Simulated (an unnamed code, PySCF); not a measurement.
Dimer: CHN (SMILES C#N) (first 3 atoms) with GeH4 (SMILES [GeH4]); geometry from B3LYP-D3(BJ)/def2-TZVP.
(charge 0, multiplicity 1):
```xyz
8

C     -0.1556    -0.0408     0.5189
N     -0.3097     0.4319    -0.5140
H     -0.0117    -0.4775     1.4829
Ge     0.1191     0.0050     4.7260
H     -0.5321     1.2397     4.0874
H     -0.7960    -0.5727     5.8121
H      1.4841     0.3764     5.3179
H      0.3257    -1.0618     3.6321
```

Interaction energies are E(AB) − E(A) − E(B) at the monomers' geometry in the complex; basis-set methods are counterpoise corrected.

Frozen-core correlation. Filled d and f shells under p-block atoms count as core. CBS: X⁻³ extrapolation of the correlation energy, Hartree–Fock from the larger set.

Programs: the unnamed code with Gaussian orbitals; PySCF for the dispersion terms. Each number belongs to the level named beside it.

PBE/def2-TZVPPD gives -0.54 kcal/mol for the interaction energy.

### Question
Where do these levels fall relative to PBE: PBE-D3(BJ)/def2-TZVPPD, r2SCAN/def2-TZVPPD, B3LYP/def2-TZVPPD, wB97M-V/def2-TZVPPD, B2PLYP/def2-TZVPPD, MP2/CBS(aug-cc-pVTZ, aug-cc-pVQZ), MP2/CBS(aug-cc-pVTZ, aug-cc-pVQZ) + ΔCCSD(T)/aug-cc-pVDZ.

### Answer
PBE-D3(BJ)/def2-TZVPPD -0.61; r2SCAN/def2-TZVPPD 0.22; B3LYP/def2-TZVPPD 0.48; wB97M-V/def2-TZVPPD -0.15; B2PLYP/def2-TZVPPD 0.22; MP2/CBS(aug-cc-pVTZ, aug-cc-pVQZ) -0.25; MP2/CBS(aug-cc-pVTZ, aug-cc-pVQZ) + ΔCCSD(T)/aug-cc-pVDZ -0.24 kcal/mol. 3 of 7 lie above PBE; the widest gap is to PBE-D3(BJ)/def2-TZVPPD.
